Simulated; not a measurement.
Reaction (cleavage of the Si–B bond): `[SiH3]B1C[SiH2]1` + `[SiH3]C[AsH2]` → `[SiH3]C[AsH][SiH3]` + `B1C[SiH2]1`

Calculated with an electronic-structure code (gas phase, PBE0-D4/def2-TZVP geometries, no zero-point term in ΔE). CCSD(T)/CBS adds triple-zeta CCSD(T) − MP2 to the extrapolated MP2 energy (def2 sets, frozen cores). DFT in def2-TZVPP. B3LYP here is the variant with VWN-RPA as its local correlation; programs differ in this. For As outer-core shells are correlated without core-valence functions, which leaves a few kJ/mol of doubt a bond. Scalar relativity is left out up to krypton. One conformer a species, not always the lowest.

`[SiH3]B1C[SiH2]1`:

Z-matrix (Å, degrees):
```
Si
B 1 1.987
H 1 1.490 2 110.4
H 1 1.491 2 113.8 3 121.8
H 1 1.490 2 108.9 3 -117.8
C 2 1.486 1 135.0 3 -104.1
Si 2 1.905 1 136.3 3 11.3
H 6 1.095 2 124.8 1 -157.9
H 6 1.089 2 122.9 1 5.6
H 7 1.480 2 126.7 1 156.0
H 7 1.486 2 122.3 1 -29.2
```

`[SiH3]C[AsH2]`:

Cartesian coordinates in Å:
```
Si 0.517 0.550 0.983
C -0.891 0.225 -0.200
As -0.468 -1.077 -1.631
H 0.137 1.534 2.036
H 1.686 1.087 0.237
H 0.916 -0.719 1.649
H -1.765 -0.163 0.329
H -1.205 1.147 -0.697
H 0.185 -2.107 -0.715
H 0.888 -0.477 -1.991
```

`[SiH3]C[AsH][SiH3]`:

Cartesian coordinates in Å:
```
Si -2.166 0.945 -0.411
C -0.362 0.480 -0.595
As -0.010 -1.346 0.110
Si 2.299 -1.030 0.493
H -2.437 2.271 -1.031
H -3.024 -0.076 -1.068
H -2.524 1.011 1.031
H -0.095 0.457 -1.655
H 0.271 1.223 -0.104
H -0.353 -1.026 1.561
H 2.835 -2.148 1.314
H 2.575 0.263 1.177
H 2.990 -1.024 -0.824
```

`B1C[SiH2]1`:

Z-matrix (Å, degrees):
```
C
Si 1 2.033
B 1 1.486 2 63.3
H 1 1.088 2 139.0 3 -110.8
H 1 1.093 2 86.3 3 131.3
H 2 1.480 1 102.1 3 -130.0
H 2 1.487 1 125.0 3 104.0
H 3 1.187 1 132.1 2 -141.0
```

| level | ΔE (kcal/mol) | difference from CCSD(T)/CBS |
| --- | --- | --- |
| r2SCAN-D4 | -5.2 | 0.4 |
| B3LYP-D4 | -5.5 | 0.1 |
| ωB97X-V | -5.3 | 0.3 |
| B2PLYP | -5.5 | 0.1 |
| B3LYP | -5.2 | 0.4 |
| CCSD/def2-TZVPP | -5.0 | 0.6 |
| HF/def2-QZVPP | -6.0 | -0.4 |
| SCS-MP2/def2-QZVPP | -6.0 | -0.4 |
| HF/CBS(def2) | -6.0 | -0.4 |
| CCSD/CBS(def2) | -5.8 | -0.2 |
| CCSD(T)/CBS | -5.6 | 0 |

Largest T1 diagnostic among the species: 0.014.

CCSD(T)/CBS has its own doubt, a few kJ/mol and more with outer-core shells, so smaller differences from it don't rank the levels.

Wall-clock times of runs on species here (8 to 13 atoms): PBE0-D4/def2-TZVPP single point (4 runs), 1.9 to 6 s each on 2 to 4 threads; r2SCAN-D4/def2-TZVPP single point (4 runs), 3.2 to 8.5 s each on 2 to 4 threads; wB97X-V/def2-TZVPP single point (4 runs), 5.5 to 14 s each on 2 to 4 threads; PBE0-D4/def2-TZVP relaxation (4 runs), 17 to 89 s each on 2 to 4 threads; PBE0-D4/def2-TZVP vibrational analysis (3 runs), 48 s to 3.5 min each on 2 threads; CCSD(T)/def2-TZVPP single point (4 runs), 19 s to 7.1 min each on 2 to 4 threads. They ran on Arm Neoverse V1 or Arm Neoverse V2. The hosts were shared, so the times are rough. The program was a development build.
